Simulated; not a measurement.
# Nudged elastic band run: ClF₄H₂OW

Input:

```yaml
crystal:
  periodic: [false, false, false]
  atoms:
    - { symbol: W, position_ang: [0.069771, 0.077884, -0.125518] }
    - { symbol: Cl, position_ang: [-0.059809, -0.029179, 2.205407] }
    - { symbol: F, position_ang: [1.859372, 0.132903, -0.461492] }
    - { symbol: F, position_ang: [0.099367, 1.864541, -0.480058] }
    - { symbol: F, position_ang: [-1.761408, 0.163852, -0.179754] }
    - { symbol: F, position_ang: [0.185593, -1.752616, -0.156087] }
    - { symbol: H, position_ang: [-0.23364, -0.25195, -1.749275] }
    - { symbol: O, position_ang: [-0.202988, -0.36556, 6.069564] }
    - { symbol: H, position_ang: [-0.470658, -0.640974, 5.194312] }
magnetization:
  spin_polarized: true
  initial_magnetization: 1
basis:
  gaussian: { orbitals: def2-SVP }
hamiltonian:
  xc: hf
neb:
  order_check: false
  images: 5
  f_tol: 0.05
  max_iterations: 60
  final_atoms:
    - { symbol: W, position_ang: [0.02823741, -0.05257298, 0.10479914] }
    - { symbol: Cl, position_ang: [1.06814321, -0.23701914, 3.05886838] }
    - { symbol: F, position_ang: [1.82401965, 0.07815265, -0.14435458] }
    - { symbol: F, position_ang: [-0.12617152, 1.81883942, 0.27562175] }
    - { symbol: F, position_ang: [-1.41164322, -0.23463227, 1.24211126] }
    - { symbol: F, position_ang: [0.11582001, -1.93323865, -0.01549068] }
    - { symbol: H, position_ang: [-0.6228083, 0.02486016, -1.42623439] }
    - { symbol: O, position_ang: [-0.34258083, -0.04768022, 3.92017784] }
    - { symbol: H, position_ang: [-1.04741641, -0.21780796, 3.30160029] }
  initial_path:
    images:
      - { positions_ang: [[0.069771, 0.077884, -0.125518], [-0.059809, -0.029179, 2.205407], [1.859372, 0.132903, -0.461492], [0.099367, 1.864541, -0.480058], [-1.761408, 0.163852, -0.179754], [0.185593, -1.752616, -0.156087], [-0.23364, -0.25195, -1.749275], [-0.202988, -0.36556, 6.069564], [-0.470658, -0.640974, 5.194312]] }
      - { positions_ang: [[0.0449775, 0.04964278, -0.08392237], [-0.0381475, -0.01630746, 2.35000486], [1.85470223, 0.08880056, -0.31020598], [0.0622156, 1.85739741, -0.32407481], [-1.79246589, 0.10447633, -0.11777877], [0.12468474, -1.78734052, -0.10050928], [-0.15942152, -0.17378108, -1.73974554], [-0.13126511, -0.23667759, 5.55609323], [-0.47968004, -0.68730944, 5.08723766]] }
      - { positions_ang: [[0.020184, 0.02140156, -0.04232675], [-0.016486, -0.00343592, 2.49460272], [1.85003245, 0.04469813, -0.15891996], [0.02506419, 1.85025383, -0.16809161], [-1.82352378, 0.04510066, -0.05580353], [0.06377648, -1.82206504, -0.04493155], [-0.08520305, -0.09561217, -1.73021608], [-0.05954222, -0.10779517, 5.04262245], [-0.48870207, -0.73364488, 4.98016333]] }
      - { positions_ang: [[-0.0046095, -0.00683966, -0.00073112], [0.0051755, 0.00943562, 2.63920057], [1.84536268, 0.00059569, -0.00763395], [-0.01208721, 1.84311024, -0.01210842], [-1.85458168, -0.01427501, 0.0061717], [0.00286821, -1.85678956, 0.01064617], [-0.01098457, -0.01744325, -1.72068662], [0.01218067, 0.02108724, 4.52915168], [-0.49772411, -0.77998031, 4.87308899]] }
      - { positions_ang: [[0.00633947, -0.0220841, 0.03444563], [0.35949807, -0.07271597, 2.77908984], [1.83824834, 0.02644801, -0.05320749], [-0.05011531, 1.83501997, 0.08380164], [-1.70693553, -0.08772743, 0.41815155], [0.04051881, -1.88227259, 0.00193389], [-0.21492581, -0.00334211, -1.62253588], [-0.10607317, -0.00183524, 4.3261604], [-0.68095487, -0.59258953, 4.34925942]] }
      - { positions_ang: [[0.01728844, -0.03732854, 0.06962238], [0.71382064, -0.15486755, 2.91897911], [1.831134, 0.05230033, -0.09878104], [-0.08814342, 1.82692969, 0.17971169], [-1.55928938, -0.16117985, 0.83013141], [0.07816941, -1.90775562, -0.00677839], [-0.41886706, 0.01075902, -1.52438513], [-0.224327, -0.02475773, 4.12316912], [-0.86418564, -0.40519875, 3.82542985]] }
      - { positions_ang: [[0.02823741, -0.05257298, 0.10479914], [1.06814321, -0.23701914, 3.05886838], [1.82401965, 0.07815265, -0.14435458], [-0.12617152, 1.81883942, 0.27562175], [-1.41164322, -0.23463227, 1.24211126], [0.11582001, -1.93323865, -0.01549068], [-0.6228083, 0.02486016, -1.42623439], [-0.34258083, -0.04768022, 3.92017784], [-1.04741641, -0.21780796, 3.30160029]] }
```

Launched with:

```bash
$ dft run input.yaml --threads 4 --pin off --max-ram 5120MiB --backend cpu --events-out ev --progress --plain --runs-dir out
```

Output, in part (warnings, iteration lines):

```
NEB end point (image 0): max|allowed force component| = 1.412e-2 eV/Å (the criterion of neb.relax_end_points is 1.000e-2)
NEB end point (image 6): max|allowed force component| = 9.122e-3 eV/Å (the criterion of neb.relax_end_points is 1.000e-2)
NEB iter   1: max|band force component| = 1.878e1 eV/Å  barrier→ = 2.4661 eV  barrier← = 2.6035 eV  Δτ_max = 0.2000 Å  (4124 SCF iters)
NEB iter   2: max|band force component| = 2.786e0 eV/Å  barrier→ = 0.9062 eV  barrier← = 1.0436 eV  Δτ_max = 0.1999 Å  (615 SCF iters)
NEB iter   3: max|band force component| = 1.332e0 eV/Å  barrier→ = 0.6341 eV  barrier← = 0.7715 eV  Δτ_max = 0.2000 Å  (521 SCF iters)
NEB iter   4: max|band force component| = 1.926e0 eV/Å  barrier→ = 0.3233 eV  barrier← = 0.4607 eV  Δτ_max = 0.1005 Å  (457 SCF iters)
NEB iter   5: max|band force component| = 7.832e-1 eV/Å  barrier→ = 0.2593 eV  barrier← = 0.3967 eV  Δτ_max = 0.1950 Å  (457 SCF iters)
NEB iter   6: max|band force component| = 1.659e0 eV/Å  barrier→ = 0.2208 eV  barrier← = 0.3581 eV  Δτ_max = 0.1008 Å  (465 SCF iters)
NEB iter   7: max|band force component| = 3.213e0 eV/Å  barrier→ = 0.1933 eV  barrier← = 0.3307 eV  Δτ_max = 0.0504 Å  (381 SCF iters)
NEB iter   8: max|band force component| = 1.237e0 eV/Å  barrier→ = 0.1984 eV  barrier← = 0.3358 eV  Δτ_max = 0.1010 Å  (420 SCF iters)
NEB iter   9: max|band force component| = 8.699e-1 eV/Å  barrier→ = 0.2525 eV  barrier← = 0.3898 eV  CI = image 3  Δτ_max = 0.2000 Å  (474 SCF iters)
NEB iter  10: max|band force component| = 1.068e0 eV/Å  barrier→ = 0.1960 eV  barrier← = 0.3334 eV  CI = image 3  Δτ_max = 0.1012 Å  (515 SCF iters)
NEB iter  11: max|band force component| = 9.402e-1 eV/Å  barrier→ = 0.1471 eV  barrier← = 0.2845 eV  CI = image 3  Δτ_max = 0.2000 Å  (544 SCF iters)
NEB iter  12: max|band force component| = 1.149e0 eV/Å  barrier→ = 0.1710 eV  barrier← = 0.3084 eV  CI = image 3  Δτ_max = 0.2000 Å  (606 SCF iters)
NEB iter  13: max|band force component| = 1.642e0 eV/Å  barrier→ = 0.3446 eV  barrier← = 0.4820 eV  CI = image 3  Δτ_max = 0.1987 Å  (552 SCF iters)
NEB iter  14: max|band force component| = 1.661e0 eV/Å  barrier→ = 0.5670 eV  barrier← = 0.7044 eV  CI = image 3  Δτ_max = 0.2000 Å  (587 SCF iters)
NEB iter  15: max|band force component| = 1.978e0 eV/Å  barrier→ = 0.7313 eV  barrier← = 0.8687 eV  CI = image 3  Δτ_max = 0.2000 Å  (580 SCF iters)
NEB iter  16: max|band force component| = 2.566e0 eV/Å  barrier→ = 0.9163 eV  barrier← = 1.0536 eV  CI = image 3  Δτ_max = 0.2000 Å  (634 SCF iters)
NEB iter  17: max|band force component| = 3.061e0 eV/Å  barrier→ = 1.0538 eV  barrier← = 1.1912 eV  CI = image 3  Δτ_max = 0.2000 Å  (563 SCF iters)
NEB iter  18: max|band force component| = 3.431e0 eV/Å  barrier→ = 1.1763 eV  barrier← = 1.3137 eV  CI = image 3  Δτ_max = 0.2000 Å  (591 SCF iters)
NEB iter  19: max|band force component| = 3.755e0 eV/Å  barrier→ = 1.2805 eV  barrier← = 1.4179 eV  CI = image 3  Δτ_max = 0.2000 Å  (595 SCF iters)
NEB iter  20: max|band force component| = 3.446e0 eV/Å  barrier→ = 1.4274 eV  barrier← = 1.5648 eV  CI = image 3  Δτ_max = 0.2000 Å  (473 SCF iters)
NEB iter  21: max|band force component| = 1.713e0 eV/Å  barrier→ = 1.1216 eV  barrier← = 1.2589 eV  CI = image 3  Δτ_max = 0.2000 Å  (449 SCF iters)
NEB iter  22: max|band force component| = 8.814e-1 eV/Å  barrier→ = 0.9545 eV  barrier← = 1.0919 eV  CI = image 3  Δτ_max = 0.1951 Å  (493 SCF iters)
NEB iter  23: max|band force component| = 8.295e-1 eV/Å  barrier→ = 0.8619 eV  barrier← = 0.9993 eV  CI = image 3  Δτ_max = 0.1998 Å  (522 SCF iters)
NEB iter  24: max|band force component| = 7.069e-1 eV/Å  barrier→ = 0.7978 eV  barrier← = 0.9352 eV  CI = image 3  Δτ_max = 0.1994 Å  (491 SCF iters)
NEB iter  25: max|band force component| = 6.361e-1 eV/Å  barrier→ = 0.8063 eV  barrier← = 0.9437 eV  CI = image 3  Δτ_max = 0.1950 Å  (489 SCF iters)
NEB iter  26: max|band force component| = 5.959e-1 eV/Å  barrier→ = 0.7780 eV  barrier← = 0.9154 eV  CI = image 3  Δτ_max = 0.1989 Å  (472 SCF iters)
NEB iter  27: max|band force component| = 6.682e-1 eV/Å  barrier→ = 0.7295 eV  barrier← = 0.8669 eV  CI = image 3  Δτ_max = 0.1891 Å  (634 SCF iters)
NEB iter  28: max|band force component| = 4.606e-1 eV/Å  barrier→ = 0.6260 eV  barrier← = 0.7634 eV  CI = image 3  Δτ_max = 0.2000 Å  (453 SCF iters)
NEB iter  29: max|band force component| = 4.558e-1 eV/Å  barrier→ = 0.5619 eV  barrier← = 0.6993 eV  CI = image 3  Δτ_max = 0.2000 Å  (486 SCF iters)
NEB iter  30: max|band force component| = 5.322e-1 eV/Å  barrier→ = 0.4610 eV  barrier← = 0.5984 eV  CI = image 3  Δτ_max = 0.2000 Å  (522 SCF iters)
NEB iter  31: max|band force component| = 5.449e-1 eV/Å  barrier→ = 0.3583 eV  barrier← = 0.4956 eV  CI = image 3  Δτ_max = 0.1022 Å  (495 SCF iters)
NEB iter  32: max|band force component| = 5.888e-1 eV/Å  barrier→ = 0.3319 eV  barrier← = 0.4693 eV  CI = image 3  Δτ_max = 0.0998 Å  (473 SCF iters)
NEB iter  33: max|band force component| = 5.400e-1 eV/Å  barrier→ = 0.3221 eV  barrier← = 0.4595 eV  CI = image 3  Δτ_max = 0.1015 Å  (550 SCF iters)
NEB iter  34: max|band force component| = 4.645e-1 eV/Å  barrier→ = 0.3209 eV  barrier← = 0.4582 eV  CI = image 3  Δτ_max = 0.2000 Å  (494 SCF iters)
NEB iter  35: max|band force component| = 1.290e0 eV/Å  barrier→ = 0.2361 eV  barrier← = 0.3734 eV  CI = image 3  Δτ_max = 0.1003 Å  (468 SCF iters)
NEB iter  36: max|band force component| = 6.572e-1 eV/Å  barrier→ = 0.2188 eV  barrier← = 0.3561 eV  CI = image 3  Δτ_max = 0.1026 Å  (569 SCF iters)
NEB iter  37: max|band force component| = 5.164e-1 eV/Å  barrier→ = 0.2085 eV  barrier← = 0.3459 eV  CI = image 3  Δτ_max = 0.1025 Å  (519 SCF iters)
NEB iter  38: max|band force component| = 5.839e-1 eV/Å  barrier→ = 0.2160 eV  barrier← = 0.3534 eV  CI = image 3  Δτ_max = 0.0504 Å  (547 SCF iters)
NEB iter  39: max|band force component| = 4.059e-1 eV/Å  barrier→ = 0.2284 eV  barrier← = 0.3658 eV  CI = image 3  Δτ_max = 0.0506 Å  (489 SCF iters)
NEB iter  40: max|band force component| = 3.578e-1 eV/Å  barrier→ = 0.2512 eV  barrier← = 0.3885 eV  CI = image 3  Δτ_max = 0.1007 Å  (521 SCF iters)
NEB iter  41: max|band force component| = 4.276e-1 eV/Å  barrier→ = 0.3219 eV  barrier← = 0.4593 eV  CI = image 3  Δτ_max = 0.1005 Å  (515 SCF iters)
NEB iter  42: max|band force component| = 4.023e-1 eV/Å  barrier→ = 0.3408 eV  barrier← = 0.4781 eV  CI = image 3  Δτ_max = 0.2000 Å  (519 SCF iters)
NEB iter  43: max|band force component| = 5.993e-1 eV/Å  barrier→ = 0.3367 eV  barrier← = 0.4740 eV  CI = image 3  Δτ_max = 0.2000 Å  (434 SCF iters)
NEB iter  44: max|band force component| = 4.317e-1 eV/Å  barrier→ = 0.2899 eV  barrier← = 0.4272 eV  CI = image 3  Δτ_max = 0.1998 Å  (453 SCF iters)
NEB iter  45: max|band force component| = 3.831e-1 eV/Å  barrier→ = 0.2365 eV  barrier← = 0.3739 eV  CI = image 3  Δτ_max = 0.2000 Å  (463 SCF iters)
NEB iter  46: max|band force component| = 3.312e-1 eV/Å  barrier→ = 0.2542 eV  barrier← = 0.3916 eV  CI = image 3  Δτ_max = 0.2000 Å  (405 SCF iters)
NEB iter  47: max|band force component| = 4.048e-1 eV/Å  barrier→ = 0.3031 eV  barrier← = 0.4405 eV  CI = image 3  Δτ_max = 0.2000 Å  (453 SCF iters)
NEB iter  48: max|band force component| = 3.923e-1 eV/Å  barrier→ = 0.3043 eV  barrier← = 0.4416 eV  CI = image 3  Δτ_max = 0.2000 Å  (505 SCF iters)
NEB iter  49: max|band force component| = 4.436e-1 eV/Å  barrier→ = 0.2846 eV  barrier← = 0.4220 eV  CI = image 3  Δτ_max = 0.2000 Å  (490 SCF iters)
NEB iter  50: max|band force component| = 3.990e-1 eV/Å  barrier→ = 0.2633 eV  barrier← = 0.4007 eV  CI = image 3  Δτ_max = 0.2000 Å  (461 SCF iters)
NEB iter  51: max|band force component| = 6.398e-1 eV/Å  barrier→ = 0.3716 eV  barrier← = 0.5090 eV  CI = image 3  Δτ_max = 0.2000 Å  (394 SCF iters)
NEB iter  52: max|band force component| = 4.523e-1 eV/Å  barrier→ = 0.3668 eV  barrier← = 0.5042 eV  CI = image 3  Δτ_max = 0.2000 Å  (442 SCF iters)
NEB iter  53: max|band force component| = 5.685e-1 eV/Å  barrier→ = 0.3553 eV  barrier← = 0.4927 eV  CI = image 3  Δτ_max = 0.1984 Å  (472 SCF iters)
NEB iter  54: max|band force component| = 7.493e-1 eV/Å  barrier→ = 0.3246 eV  barrier← = 0.4620 eV  CI = image 3  Δτ_max = 0.1971 Å  (410 SCF iters)
NEB iter  55: max|band force component| = 8.356e-1 eV/Å  barrier→ = 0.2952 eV  barrier← = 0.4326 eV  CI = image 3  Δτ_max = 0.1998 Å  (445 SCF iters)
NEB iter  56: max|band force component| = 8.855e-1 eV/Å  barrier→ = 0.1498 eV  barrier← = 0.2871 eV  CI = image 3  Δτ_max = 0.1998 Å  (404 SCF iters)
NEB iter  57: max|band force component| = 4.410e-1 eV/Å  barrier→ = -0.0079 eV  barrier← = 0.1294 eV  CI = image 3  Δτ_max = 0.1963 Å  (391 SCF iters)
NEB iter  58: max|band force component| = 1.182e0 eV/Å  barrier→ = -0.0389 eV  barrier← = 0.0984 eV  CI = image 1  Δτ_max = 0.2000 Å  (512 SCF iters)
NEB iter  59: max|band force component| = 9.386e-1 eV/Å  barrier→ = -0.0272 eV  barrier← = 0.1101 eV  CI = image 1  Δτ_max = 0.2000 Å  (463 SCF iters)
NEB iter  60: max|band force component| = 1.523e0 eV/Å  barrier→ = 0.1000 eV  barrier← = 0.2373 eV  CI = image 3  Δτ_max = 0.2000 Å  (542 SCF iters)
Error: NEB band did not converge after 60 iterations: max|band force component| = 1.52e0 eV/Å (threshold 5.0e-2); raise `neb.max_iterations` in a new run, which can start from the last band evaluated (`neb.initial_path`, with `crystal.atoms` and `neb.final_atoms` set to its first and last images), …
```

The run ended unconverged. The band didn't meet its force threshold, so its energies are provisional: the largest band force was still 1.52 eV/Å, and over the last iterations the top moved between 0.00 and 0.10 eV. Neighbouring images lie up to 3.8 Å apart, so the band is torn or far too coarse. Inner images lie below an end point, which means an intermediate or an end that isn't the lowest structure nearby.

Final band (atoms are numbered from 1 in the order of the input):

```tsv
image	path coordinate (Å)	energy (eV)	W1–Cl2 (Å)	Cl2–O8 (Å)
0	0.00	0.000	2.34	3.88
1	2.79	-0.011	2.33	3.56
2	6.27	-0.410	2.35	3.07
3	9.76	0.100	3.94	4.78
4	13.52	-0.463	3.60	1.67
5	17.29	-0.139	3.37	1.67
6	21.06	-0.137	3.14	1.66
```

Time of the run: 25 min on 4 threads of Arm Neoverse V1 (shared host), peak memory 0.68 GiB.
